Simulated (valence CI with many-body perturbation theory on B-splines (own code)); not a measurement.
# Hyperfine factors and g values of Bk34+

Computed by valence CI with perturbative core correlation (CI+MBPT): three valence electrons over a frozen Dirac-Fock core [Kr] 4d10 4f14, a basis of 11 s, 11 p, 9 d, 7 f, 5 g, 2 h, 1 i functions for each j, with the one-electron correlation potential Σ1, the two-electron term Σ2, the three-electron term Σ3, Breit, model QED; selected CI, second order for the rest (own B-spline code, finite nucleus).

No measured spectrum was set against this ion. As an estimate, large intervals hold to a few tenths of a per cent, small ones and those within an open d or f shell to about a per cent. The list stops below the first excitations out of the core.

A/g_I is the dipole constant over the nuclear g factor μ/I (μ in nuclear magnetons, uniformly magnetised nucleus), B/Q the quadrupole constant per barn. Both hold the static response of the core; the bare values leave it out. Large factors of s and p1/2 electrons are usually good to 5 to 10 %; those of open d and f shells near neutrality can be off by tens of per cent, and small factors of p3/2, d and f electrons come from cancelling terms and can be off by a factor of two or in sign, in half-filled shells by more. B is blank for J = 1/2, where it vanishes, and for nearly pure S terms. Energies count from the lowest level.

Levels are named by their leading jj configuration (3d3/2^4 stands for four electrons in 3d with j = 3/2), which in mixed levels can hold well under half, so a name can repeat and another be missing. Letters in brackets count levels of one name in rising energy.

```tsv
Level	E (eV)	g	A/g_I (MHz)	A/g_I bare	B/Q (MHz/b)	B/Q bare
(5s^2 5p1/2) J=1/2	0.00	0.661	681000	655000		
(5s 5p1/2^2) J=1/2	77.90	2.124	1930000	1850000		
(5s^2 5p3/2) J=3/2	102.51	1.331	40700	37400	93400	88800
(5s 5p1/2 5p3/2) J=3/2 [a]	171.19	1.645	407000	389000	76500	72700
(5s 5p1/2 5p3/2) J=5/2	177.05	1.349	547000	525000	70400	66800
(5s 5p1/2 5p3/2) J=3/2 [b]	184.56	1.004	16800	14800	55800	53100
(5s 5p1/2 5p3/2) J=1/2	185.35	1.269	-774000	-747000
```

Run time: the run behind this took 2.6 min of wall time on one thread of Arm Neoverse N1. The host was shared, so the time is rough.
